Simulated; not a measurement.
All-electron atom: Fm67+ in [Ar] 3d10 4s2 4p3. Calculated with a radial shooting solver on a logarithmic mesh with Libxc functionals: scalar-relativistic Kohn-Sham, SCAN, spin-polarised, spherical densities, finite nucleus; open shells are filled with parallel spins first (spin-orbit coupling, left out, can overturn this in heavy ions); meta-GGA in the generalised Kohn-Sham scheme; Fermi nuclear charge, rms radius 5.89 fm (estimated from 0.836 A^(1/3) + 0.57 fm).

Normalised radial functions P(r) = r R(r), r in bohr:

r,3d up,4s down
0.000803,0.0001,0.3809
0.0009054,0.0001,0.4084
0.001013,0.0002,0.4350
0.001142,0.0002,0.4644
0.001287,0.0003,0.4946
0.001452,0.0004,0.5252
0.001624,0.0006,0.5539
0.001831,0.0008,0.5843
0.002064,0.0011,0.6138
0.002327,0.0015,0.6416
0.002603,0.0020,0.6654
0.002935,0.0027,0.6874
0.003309,0.0037,0.7047
0.003731,0.0050,0.7158
0.004173,0.0067,0.7192
0.004705,0.0092,0.7136
0.005305,0.0125,0.6965
0.005981,0.0170,0.6658
0.00669,0.0227,0.6230
0.007543,0.0308,0.5599
0.008505,0.0417,0.4773
0.009589,0.0562,0.3738
0.01073,0.0742,0.2579
0.01209,0.0994,0.1135
0.01363,0.1327,-0.0503
0.01537,0.1761,-0.2290
0.0172,0.2282,-0.4037
0.01939,0.2991,-0.5907
0.02186,0.3891,-0.7659
0.02465,0.5019,-0.9142
0.02757,0.6305,-1.0130
0.03108,0.7962,-1.0589
0.03505,0.9930,-1.0254
0.03951,1.2209,-0.8983
0.0442,1.4595,-0.6889
0.04983,1.7371,-0.3706
0.05618,2.0279,0.0282
0.06335,2.3148,0.4712
0.07085,2.5613,0.8780
0.07989,2.7799,1.2451
0.09007,2.9267,1.4718
0.1016,2.9780,1.4930
0.1136,2.9245,1.2903
0.1281,2.7529,0.8310
0.1444,2.4718,0.1647
0.1628,2.1054,-0.6144
0.1821,1.7192,-1.3340
0.2053,1.2986,-1.9626
0.2315,0.9118,-2.3317
0.261,0.5891,-2.3908
0.292,0.3613,-2.1842
0.3292,0.1932,-1.7680
0.3712,0.0918,-1.2680
0.4185,0.0383,-0.8014
0.4681,0.0147,-0.4622
0.5278,0.0045,-0.2222
0.595,0.0011,-0.0908
0.6709,0.0002,-0.0310
0.7504,0.0000,-0.0095
0.8461,0.0000,-0.0022

3d up: eigenvalue -8676.3 eV, 0 radial nodes, <r> = 0.121 bohr, 90 % of the charge inside 0.186 bohr. 4s down: eigenvalue -5476.9 eV, 3 radial nodes at r = 0.0132, 0.0557, 0.148 bohr, <r> = 0.254 bohr, 90 % of the charge inside 0.359 bohr.

Empty levels of this run are not shown, since the potential may be unsettled where no density lies.

The calculation behind this needed 0.49 s of wall time on one thread (processor not recorded).
